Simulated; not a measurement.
Reactions of `C[N](C)[InH][OH]`.

Calculated with an electronic-structure code (gas phase, PBE0-D4/def2-TZVP geometries, no zero-point term in ΔE). CCSD(T)/CBS is the MP2 limit (def2-TZVPP, def2-QZVPP) plus CCSD(T) − MP2 in def2-TZVPP, frozen cores. This one scheme is used for every species, atoms too. Functionals use def2-TZVPP. No spin–orbit coupling; open shells (•) take unrestricted orbitals. Spin–orbit coupling would lower the free atoms: a little for C, O; strongly for In. Elements past krypton have def2 core potentials. For In outer-core shells are correlated without core-valence functions, so the limit isn't a true one: a few kJ/mol of doubt a bond, and 10 to 20 or more in all where bonds break to atoms. Each species was taken in one conformer, which may not be the lowest.

```
                                                                                         reaction  ωB97X-V (kJ/mol)  CCSD(T)/CBS(def2) (kJ/mol)
                                   `C[N](C)[InH][OH]` + `C=C(F)S` → `C=C(F)SC` + `C[NH][InH][OH]`               -30                         -29
                                       `C[N](C)[InH][OH]` + H₂S → `[OH][InH][SH]` + dimethylamine               -85                         -78
                                                   `C[N](C)[InH][OH]` → `C[N](C)[InH]`• + `[OH]`•               396                         407
                                                 `C[N](C)[InH][OH]` → 2 C• + 8 H• + In• + N• + O•              4460                        4463
                                                     `C[N](C)[InH][OH]` → `[OH][InH]`• + `C[N]C`•               262                         282
                                                      `C[N](C)[InH][OH]` → `C[O][In]([CH3])[NH2]`               -33                         -37
                                                       `C[N](C)[InH][OH]` → `[OH][InH2]` + `C=NC`               123                         129
                                   `C[N](C)[InH][OH]` + `C1=NCO1` → `CC1=NCO1` + `C[NH][InH][OH]`               -65                         -62
`C[N](C)[InH][OH]` + `[NH2][In]([Cl])[O][SiH3]` → `C[N](C)[In]([OH])[O][SiH3]` + `[NH2][InH][Cl]`                -3                           0
                                `C[N](C)[InH][OH]` + `CB(Cl)Cl` → `[OH][InH][B](Cl)Cl` + `CN(C)C`                86                          92
```

Largest T1 diagnostic: 0.021, for `[OH][InH]`•.

Wall times of runs on species here (2 to 17 atoms): PBE0-D4/def2-TZVPP single point (22 runs), 0.25 to 13 s each on 2 to 4 threads, plus one NVIDIA H100 GPU for 3 of the runs; wB97X-V/def2-TZVPP single point (22 runs), 0.45 to 24 s each on 2 to 4 threads, plus one NVIDIA H100 GPU for 3 of the runs; PBE0-D4/def2-TZVP relaxation (22 runs), 0.6 to 81 s each on 2 to 4 threads, plus one NVIDIA H100 GPU for 4 of the runs; PBE0-D4/def2-TZVP vibrational analysis (18 runs), 2.7 s to 3.5 min each on 2 to 4 threads, plus one NVIDIA H100 GPU for 2 of the runs. They ran on various AMD EPYC, Arm Neoverse and Intel Xeon processors (where recorded). Some hosts and some GPUs were shared, and the program was a development build.
